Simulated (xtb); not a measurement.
Someone meant to run GFN2-xTB run with xtb on Pb, triplet (GFN-xTB shapes and energies of metal compounds can be far from the true ones).

Input for xtb:
```
$ xtb mol.xyz --gfn 2 --chrg 0 --uhf 2 --json

# file mol.xyz
1
Pb    0.00000000    0.00000000    0.00000000
```

The log (banner, timings and long lists left out):

```
########################################################################
[ERROR] Program stopped due to fatal error
-2- reading geometry input 'mol.xyz' failed
-1- Error: Atom number missmatch in xyz file
 --> mol.xyz:1:1
  |
1 | 1
  | ^ found 0 atoms in input
  |
########################################################################
```

Task: What went wrong, and how is it mended?

Result: The XYZ file lacks its comment line. The program stops before any SCF cycle: `-1- Error: Atom number missmatch in xyz file`. Mend: add the second line.
```diff
 1
+
```
The mended run converges to -2.20303 Eh.
